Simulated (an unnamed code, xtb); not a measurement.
One start relaxed at several levels (xtb for GFN2-xTB, else the unnamed code in def2-TZVPD with def2 ECPs; the unnamed code runs restricted): [TeO3F]−, start shape: square planar, trans F/O, O/O.

```xyz
5

Te     0.0012    -0.0163     0.0149
F     -0.0985     1.3734    -1.2607
O     -1.6877     0.2902     0.4807
O      0.0950    -1.3247     1.2159
O      1.6900    -0.3227    -0.4509
```
Charge -1, spin multiplicity 1.

The start has C2v symmetry, which a relaxation tends to keep; saddle points are then followed down their imaginary modes, and whether a run stops on one can hang on numerical noise. Bonds are judged by distance (1.2 times the sum of covalent radii, 1.32 for bridging hydrogen, 1.5 where pieces are held stiffly; atoms across a flat four-ring of two O, N, S or halogen bridges, and doubly bridged s-block atoms, are not joined).

```csv
level,first stationary point,lowering from it (kcal/mol),final structure,point group,F–Te bonds (Å),O–Te bonds (Å),lowest mode (cm⁻¹),"rough cost (core-s, shared machine)"
GFN2-xTB,minimum,0.0,"same bonds, four-coordinate with largest angles of 116° and 116°",C3v,2.009,1.756,183,-
PBE0-D3(BJ),"first-order saddle, 193i cm⁻¹",56.0,"same bonds, four-coordinate with largest angles of 116° and 116°",C3v,1.912,1.789,222,400
```

GFN2-xTB: The run left the plane of its flat start without a push: numerical noise or an electronic solution of lower symmetry broke it.
